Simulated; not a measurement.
C2H5NOSi can be A, `CO[SiH2]C#N`, or B, `C1=NCO[SiH2]1`.

Program: an electronic-structure code. Geometries: PBE0-D4/def2-TZVP. ΔE: electronic, gas phase. CBS: MP2 limit from def2 TZ/QZ plus the TZ coupled-cluster correction, frozen cores. Functionals use def2-TZVPP. B3LYP here is the variant with VWN-RPA as its local correlation; programs differ in this. Each species was taken in one conformer, which may not be the lowest.

Task: Which is lower in electronic energy at CCSD(T)/CBS, and by how much? (Best estimate.)

Result: Computed: A, by 10.6 kcal/mol.

Task: Give E(B) − E(A) in kcal/mol with PBE-D4, ωB97M-V, B3LYP-D4, B3LYP, r2SCAN-D4, B2PLYP, CCSD(T)/def2-TZVPP. (An estimate is asked.)

Result: The calculation gave: PBE-D4 3.5, ωB97M-V 9.1, B3LYP-D4 10.0, B3LYP 11.2, r2SCAN-D4 5.9, B2PLYP 12.8, CCSD(T)/def2-TZVPP 11.8. None reverses the order clearly.

Largest T1 diagnostic: 0.014.

The D4 term adds −1.2 kcal/mol with B3LYP and −0.5 kcal/mol with PBE0; it sums over pairs of atoms, weighted by their polarisabilities, and B3LYP, whose exchange is more repulsive, gets the larger term. In def2-TZVPP, CCSD(T) changes the Hartree–Fock value by −5.6 kcal/mol (the triples alone add −0.9 kcal/mol) and MP2 changes it by −3.8 kcal/mol.

Wall-clock times of runs on species here (10 atoms): PBE-D4/def2-TZVPP single point (2 runs), 1.8 to 3.5 s each; r2SCAN-D4/def2-TZVPP single point (2 runs), 3.4 to 7 s each; B97M-V/def2-TZVPP single point, 12 s; PBE0-D4/def2-TZVP vibrational analysis, 3.2 min. They ran on 4 threads of Arm Neoverse N1 or Arm Neoverse V2. The hosts were shared, and the program was a development build.
